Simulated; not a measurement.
Q: Calculated with a radial shooting solver on a logarithmic mesh with Libxc functionals: scalar-relativistic Kohn-Sham, r2SCAN, spin-polarised, spherical densities, finite nucleus; open shells are filled with parallel spins first (spin-orbit coupling, left out, can overturn this in heavy ions); meta-GGA in the generalised Kohn-Sham scheme; Fermi nuclear charge, rms radius of each element as measured or else 0.836 A^(1/3) + 0.57 fm. Each species is in its NIST ground configuration. Rank Hs2+, Bh2+, Db2+, Sg2+, Rf2+ by Delta-SCF ionisation energy (eV), largest first.

A: Hs2+ 30.295, Bh2+ 28.144, Sg2+ 26.698, Db2+ 25.151, Rf2+ 23.409.

Time and hardware: 10 timed runs behind this took 0.32 to 0.38 s of wall time each (median 0.36 s), on one thread (processor not recorded).
